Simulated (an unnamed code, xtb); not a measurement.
Gas-phase reaction R1 → P1, each structure at its B3LYP-D3(BJ)/def2-TZVP stationary point, reached from a drawn start; harmonic modes at that level show minima.
P1, C6H4O2 (SMILES O=C1C=CC=CC1=O) (charge 0, multiplicity 1, Z-matrix in Å and degrees):
```
C
C 1 1.3420
H 2 1.0822 1 122.52
H 1 1.0833 2 120.04 3 0.00
C 1 1.4586 4 117.55 2 -180.00
C 5 1.3420 1 122.40 4 180.00
H 6 1.0822 5 122.52 1 180.00
H 5 1.0833 6 120.04 7 0.00
C 2 1.4695 3 116.89 1 -180.00
O 9 1.2089 2 122.97 3 0.00
C 6 1.4695 7 116.89 5 -180.00
O 11 1.2089 6 122.97 7 0.00
```
R1, C6H4O2 (SMILES O=C1C=CC(=O)C=C1) (charge 0, multiplicity 1, Z-matrix in Å and degrees):
```
C
C 1 1.3354
H 2 1.0827 1 122.76
H 1 1.0827 2 122.76 3 0.00
C 1 1.4809 4 115.91 2 180.00
O 5 1.2176 1 121.33 4 0.00
C 2 1.4809 3 115.91 1 -180.00
O 7 1.2176 2 121.33 3 0.00
C 7 1.4809 8 121.33 2 -180.00
C 9 1.3354 7 121.33 8 180.00
H 10 1.0827 9 122.76 7 180.00
H 9 1.0827 10 122.76 11 0.00
```

P less R. No zero-point or thermal terms.

Correlated levels freeze the cores. CBS: X⁻³ extrapolation of the correlation energy, Hartree–Fock from the larger set.

Programs: unnamed code (Gaussian basis) for Hartree–Fock, density functionals and correlated methods; xtb for the GFN methods. No computed number here is a measurement.

The comparison value is 33.0 kJ/mol (MP2/CBS(cc-pVTZ, cc-pVQZ) + ΔCCSD(T)/cc-pVTZ). It is a level with limits of its own, not the exact answer.

Q: Order these levels by how close they come to the comparison value for the reaction energy, closest first: PBE/def2-TZVPP, r2SCAN/def2-TZVPP, HF/cc-pVQZ, GFN2-xTB, B97M-V/def2-TZVPP. Give each level's value less the comparison value.

A: r2SCAN/def2-TZVPP (-0.6 kJ/mol), B97M-V/def2-TZVPP (1.2 kJ/mol), PBE/def2-TZVPP (-2.6 kJ/mol), HF/cc-pVQZ (8.8 kJ/mol), GFN2-xTB (-12.0 kJ/mol)

The unnamed code is an electronic-structure program.
